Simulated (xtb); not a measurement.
C₆H₁₀O, charge +1, doublet, geometry from GFN2-xTB (a state made from the parent by changing its charge; the spin is typed, not shown lowest), atoms displaced at random by about 0.06 Å a coordinate; xtb with GFN2-xTB.

A correct input:

Here is a job for xtb.
```
$ xtb mol.xyz --gfn 2 --chrg 1 --uhf 1 --ohess --json

# file mol.xyz
17

O      2.24221836     0.43101600    -0.04132036
C      1.08699237     0.18864378     0.15411692
C      0.08581487     1.36785375     0.14434319
C     -1.23356540     0.91489276    -0.56356434
C     -1.66904173    -0.32076356    -0.15318293
C     -0.72228104    -1.40140237    -0.34808331
C      0.53413132    -1.20585764     0.47123881
H     -0.12312278     1.42985679     1.29130353
H      0.65087705     2.13790655    -0.03866403
H     -1.87722782     1.87715856    -0.39160140
H     -0.95716445     1.04037843    -1.63411626
H     -2.68859255    -0.52793364    -0.69898113
H     -2.08990620    -0.30001794     0.96822798
H     -1.21907283    -2.31322854     0.06969489
H     -0.36287604    -1.49331286    -1.46269767
H      1.31019630    -1.83889243     0.26272125
H      0.30155329    -1.15021883     1.59313365
```

It converges to -21.52175 Eh.

Edit:
```diff
-$ xtb mol.xyz --gfn 2 --chrg 1 --uhf 1 --ohess --json
+$ xtb mol.xyz --gfn 3 --chrg 1 --uhf 1 --ohess --json
```

### Question
Predict the outcome of the edited job.

### Answer
--gfn 3 names no method. The program accepts it and gives the same energy as the correct input, -21.52175 Eh, so here the slip does no harm.

Edit:
```diff
-$ xtb mol.xyz --gfn 2 --chrg 1 --uhf 1 --ohess --json
+$ xtb mol.xyz --gfn 2 --chrg 1 --uhf 1 --ohess --iterations 3 --json
```

### Question
What happens when this is run?

### Answer
--iterations 3 is too few SCF cycles. The run doesn't converge: `-1- scf: Self consistent charge iterator did not converge`.

Edit:
```diff
-$ xtb mol.xyz --gfn 2 --chrg 1 --uhf 1 --ohess --json
+$ xtb mol.xyz --gfn 2 --chrg 1 --uhf 1 --ohess --optimise --json
```

### Question
What does the program do after this edit?

### Answer
An option is misspelt. The program ignores the option; the run is otherwise unchanged.
